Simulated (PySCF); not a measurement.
From one molecule to another.

First species: CH5Cl3O3Si3.
SMILES: `ClC(Cl)(Cl)[SiH]1O[SiH2]O[SiH2]O1`

Second species: C5H11P.
Cartesian coordinates in Å at the PBE0-D3(BJ)/def2-SVP level; atoms count from 1:
```xyz
17
C5H11P angstrom
C      3.3235   -0.3298   -0.7764
C      2.5038   -0.3334    0.2767
C      1.0802   -0.7807    0.2569
P     -0.0811    0.6648    0.5217
C     -1.7070   -0.1659    0.1519
C     -2.8486    0.8335    0.0302
H      4.3511    0.0328   -0.6919
H      2.9979   -0.6902   -1.7581
H      2.8738    0.0468    1.2373
H      0.8882   -1.4758    1.0931
H      0.8417   -1.3095   -0.6799
H      0.1130    1.2580   -0.7656
H     -1.8974   -0.8581    0.9901
H     -1.6269   -0.7844   -0.7575
H     -2.9672    1.4229    0.9527
H     -2.6761    1.5429   -0.7950
H     -3.8041    0.3235   -0.1681
```

Levels: CAM-B3LYP/def2-SVPD for HOMO energy, LUMO energy, HOMO–LUMO gap and static isotropic polarisability; TDDFT CAM-B3LYP/def2-SVPD for lowest singlet excitation; TDA CAM-B3LYP/def2-SVPD for lowest triplet excitation (Tamm–Dancoff); ΔSCF CAM-B3LYP/def2-SVPD for vertical ionisation energy. Geometries: PBE0-D3(BJ)/def2-SVP. All species are isolated and taken at one optimised geometry, non-relativistic unless stated; the electronic structure was computed with PySCF and density fitting.

Dipoles, sizes and rotational constants follow the conformer. The torsions of the flexible species, by atom-mapped SMILES:
- `[CH2:1]=[CH:2][CH2:3][PH:4][CH2:5][CH3:6]`: C1–C2–C3–P4 -112°, C2–C3–P4–C5 171°, C3–P4–C5–C6 -169°

The conformers of `ClC(Cl)(Cl)[SiH]1O[SiH2]O[SiH2]O1` aren't listed.

Problem. Which has the higher T1 energy?

Solution. The first: 5.74 eV against 4.27 eV, a difference of 1.47 eV.

Problem. Which of the two has the higher vertical ionisation energy, and by how much?

Solution. The first: 10.44 eV against 8.81 eV, a difference of 1.63 eV.

Problem. Which has the higher LUMO energy?

Solution. The second: 1.21 eV against 0.09 eV, a difference of 1.12 eV.

Problem. Which has the higher static isotropic polarisability?

Solution. The first: 126.2 au against 91.1 au, a difference of 35.1 au.

Problem. Which of the two has the higher S1 energy, and by how much?

Solution. The first: 6.30 eV against 6.20 eV, a difference of 0.10 eV.

Problem. Which has the higher HOMO–LUMO gap?

Solution. The first: 9.90 eV against 9.25 eV, a difference of 0.65 eV.

Problem. Which of the two has the higher HOMO energy, and by how much?

Solution. The second: -8.04 eV against -9.81 eV, a difference of 1.77 eV.

On the first: The 10 singlets span 6.30 to 7.92 eV, and their oscillator strengths add up to 0.14. The polarisability is 18.71 Å³ as a volume (1 au = 0.148185 Å³), or 0.99 au for each of the 128 electrons.

On the second: The polarisability is 13.50 Å³ as a volume (1 au = 0.148185 Å³), or 1.63 au for each of the 56 electrons. The principal polarisabilities are 76.3, 78.4 and 118.7 au; their mean is the isotropic value.

Of two timed runs behind this (TDDFT CAM-B3LYP/def2-SVPD; inputs of 15 to 17 atoms), the shorter took 74 s of wall time and the longer 11 min, on one thread of AMD EPYC 9R45 or Arm Neoverse V1. The hosts were shared with other jobs.
